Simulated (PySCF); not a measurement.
PW91 on Po⁻ (polonium, charge -1), [Xe] 4f14 5d10 6s2 6p5, 2P determinant. All numbers are calculated (PySCF 2.14, scalar relativity through the core potential, in aug-cc-pwCVTZ-PP with ECP60MDF).

```
cycle= 1 E= -237.977314422554  delta_E= -0.0137  |g|= 0.0274  |ddm|= 0.437
cycle= 2 E= -237.977310001612  delta_E= 4.42e-06  |g|= 0.0259  |ddm|= 0.0997
cycle= 3 E= -237.977660564031  delta_E= -0.000351  |g|= 0.00835  |ddm|= 0.0591
cycle= 4 E= -237.977691031978  delta_E= -3.05e-05  |g|= 0.000242  |ddm|= 0.013
cycle= 5 E= -237.977691114273  delta_E= -8.23e-08  |g|= 6.68e-05  |ddm|= 0.00165
cycle= 6 E= -237.977691118815  delta_E= -4.54e-09  |g|= 4.04e-05  |ddm|= 0.000361
cycle= 7 E= -237.977691120534  delta_E= -1.72e-09  |g|= 1.22e-06  |ddm|= 0.000118
cycle= 8 E= -237.977691120537  delta_E= -2.56e-12  |g|= 2.08e-07  |ddm|= 1.08e-05
converged SCF energy = -237.977691120537  <S^2> = 0.75342308  2S+1 = 2.0034202
```

Highest occupied orbital energy: 0.720 eV; ⟨L²⟩ = 2.03; populations by l: s 4.00, p 11.00, d 10.00, f 0.00.

(1) Can this result be used?

Answers

(1) With care. Self-consistency was reached. Energies and moments cover only the electrons outside the core potential. Spin-orbit coupling, absent here, splits the open shell strongly. At PW91 the highest occupied level has a positive energy, so only the finite basis holds that electron; in a semilocal or global hybrid functional this comes from self-interaction and does not mean that the real anion is unbound.
